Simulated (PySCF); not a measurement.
A TDDFT job was run through a driver script with this input:

```
{"job": {"kind": "uv", "xc": "CAM-B3LYP", "basis": "def2-SVPD", "nstates": 8, "ntriplets": 3}, "charge": 0, "multiplicity": 1}
C     -1.855679    -1.727679     0.013074
C     -1.089249    -0.451234    -0.119268
N     -1.783627     0.606449    -0.498329
C     -1.250711     1.792210    -0.658129
P      0.403301     2.280748    -0.433090
C      1.068491     0.732494     0.050833
C      2.532968     0.676363     0.360442
C      0.285438    -0.402581     0.147879
Cl     1.058378    -1.884066     0.637630
H     -1.790570    -2.106371     1.032066
H     -1.448077    -2.486419    -0.653370
H     -2.895627    -1.545544    -0.239212
H     -1.952926     2.558193    -0.973118
H      2.691613     0.345278     1.386885
H      2.985688     1.657293     0.230042
H      3.032990    -0.036190    -0.295744
```

Output:

```
coarse grid: 15168 points
cycle   1  E = -1088.3738441745  dE =  1.645e+00  |g| = 4.164e-01  |ddm| = 1.012e+01
cycle   2  E = -1088.3661803460  dE =  7.664e-03  |g| = 5.005e-01  |ddm| = 3.180e+00
cycle   3  E = -1088.4219485071  dE = -5.577e-02  |g| = 7.216e-02  |ddm| = 1.841e+00
cycle   4  E = -1088.4229851808  dE = -1.037e-03  |g| = 4.271e-02  |ddm| = 2.382e-01
cycle   5  E = -1088.4234744346  dE = -4.893e-04  |g| = 1.038e-02  |ddm| = 1.306e-01
cycle   6  E = -1088.4235034688  dE = -2.903e-05  |g| = 3.209e-03  |ddm| = 3.819e-02
cycle   7  E = -1088.4235066955  dE = -3.227e-06  |g| = 9.916e-04  |ddm| = 1.205e-02
final grid: 139520 points
cycle   8  E = -1088.5635898645  dE = -3.595e-05  |g| = 3.897e-03  |ddm| = 1.426e-01
cycle   9  E = -1088.5635888163  dE =  1.048e-06  |g| = 4.423e-03  |ddm| = 2.511e-02
cycle  10  E = -1088.5635937938  dE = -4.978e-06  |g| = 6.470e-04  |ddm| = 1.229e-02
cycle  11  E = -1088.5635939035  dE = -1.097e-07  |g| = 1.948e-04  |ddm| = 2.009e-03
cycle  12  E = -1088.5635939141  dE = -1.061e-08  |g| = 5.872e-05  |ddm| = 7.439e-04
cycle  13  E = -1088.5635939152  dE = -1.034e-09  |g| = 1.982e-05  |ddm| = 2.074e-04
cycle  14  E = -1088.5635939154  dE = -2.092e-10  |g| = 9.566e-06  |ddm| = 9.239e-05
converged SCF energy = -1088.5635939154

Static polarisability (au): isotropic 115.401, principal 72.141 128.861 145.203

Singlet excitations
state   eV       nm        f      main configurations
  1   4.0609    305.3   0.00431   H-1->L 0.96
  2   4.4202    280.5   0.00190   H-1->L+1 0.94
  3   4.7413    261.5   0.04595   H->L+1 0.52, H-2->L 0.22, H->L 0.20
  4   5.0503    245.5   0.12415   H->L 0.70, H->L+1 0.15
  5   5.7836    214.4   0.00982   H-3->L 0.96
  6   5.8787    210.9   0.26374   H-2->L 0.66, H->L+1 0.26
  7   6.1589    201.3   0.00178   H-3->L+1 0.97
  8   6.2962    196.9   0.32572   H-2->L+1 0.87

Triplet excitations (Tamm-Dancoff, eV): 3.1236 3.7210 3.9218
```

Method: TDDFT CAM-B3LYP/def2-SVPD, vertical, gas phase, core orbitals frozen in the response (PySCF 2.14.0, density-fitted response routines). Geometry: GFN2-xTB; no solvent, vibrations or thermal averaging.

(1) What is the gap between the lowest singlet and the lowest triplet?

(2) What share of the summed oscillator strength falls to the strongest level in this window?

(3) What is the total energy of state 6 at this geometry?

(4) What transition dipole goes with state 8?

(5) How much of the mean polarisability do the listed states account for?

(6) Write the structure that the coordinates describe.

## Answers

(1) 4.0609 − 3.1236 = 0.9373 eV (full response against Tamm–Dancoff).

(2) State 8 at 197 nm: 0.3257 of 0.7774, or 42%.

(3) -1088.56359 + 0.21604 = -1088.34755 hartree.

(4) |μ|² = 3f / (2ΔE) = 3 × 0.3257 / (2 × 0.2314) ≈ 2.112 au, so |μ| = 3.69 D.

(5) The sum over states Σ f/ΔE² (ΔE in hartree) gives 17.37 au, 15% of the total; the rest comes from higher roots of the same response equations.

(6) `Cc1ncpc(C)c1Cl` (C6H7ClNP), point group Cs.

The SCF starts on a coarse grid; the energy jumps when the final grid takes over, and dE counts afresh there. H and L stand for HOMO and LUMO.

Timing: the TDDFT CAM-B3LYP/def2-SVPD run behind this (16 atoms in its input) needed 2.6 min on one thread (processor not recorded).
